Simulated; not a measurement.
Reactions of CH7BSn (`B[CH2][SnH3]`).

Isolated molecules relaxed with PBE0-D4/def2-TZVP; ΔE leaves out vibrations. CCSD(T)/CBS adds triple-zeta CCSD(T) − MP2 to the extrapolated MP2 energy (def2 sets, frozen cores). This one scheme is used for every species. def2 core potentials past Kr. For Ge, Sn outer-core shells are correlated without core-valence functions, which leaves a few kJ/mol of doubt a bond. Scalar relativity is left out up to krypton. One conformer a species, not always the lowest. Close contacts that the SMILES don't draw, and that count in the energies: O···B 1.65 Å in `BC(O)OC`; N···B 1.97 Å in `B/C=N\BF`.

**Question.** Order these by ΔE at CCSD(T)/CBS, lowest first. (Estimate.)
A. `B[CH2][SnH3]` + `[SiH3]S` → `[SiH3][S][SnH3]` + `BC`
B. `B[CH2][SnH3]` + `F[CH]([SiH3])[GeH3]` → `B[CH]([SiH3])[GeH3]` + `F[CH2][SnH3]`
C. `B[CH2][SnH3]` + `C=C[NH][GeH3]` → `B[N]([GeH3])C=C` + `[CH3][SnH3]`
D. `B[CH2][SnH3]` + `COC(O)C=N` → `BC(O)OC` + `N=C[CH2][SnH3]`
E. `B[CH2][SnH3]` + `CC(O)(F)CO` → `B[CH2][SnH2][F]` + `CC(O)CO`
F. `B[CH2][SnH3]` + `FCCCl` → `F[CH2][SnH3]` + `BCCCl`
G. `B[CH2][SnH3]` + `C=NBF` → `B/C=N\BF` + `[CH3][SnH3]`
H. `B[CH2][SnH3]` + `CCB(C)F` → `C[CH2][SnH3]` + `BCB(C)F`

**Answer.** C (-114.3 kJ/mol), E (-90.4 kJ/mol), A (-53.8 kJ/mol), B (-8.5 kJ/mol), H (+22.5 kJ/mol), G (+35.7 kJ/mol), D (+55.8 kJ/mol), F (+67.8 kJ/mol).

Largest T1 diagnostic: 0.016, for `B/C=N\BF`.

Wall-clock times of runs on species here (6 to 13 atoms): PBE0-D4/def2-TZVP relaxation (23 runs), 4.8 to 99 s each on 2 to 4 threads, plus one NVIDIA H100 GPU for 2 of the runs; PBE0-D4/def2-TZVP vibrational analysis (14 runs), 28 s to 2.8 min each on 2 to 4 threads. They ran on various AMD EPYC, Arm Neoverse and Intel Xeon processors (where recorded). Some hosts and some GPUs were shared, so the times are rough. The program was a development build.
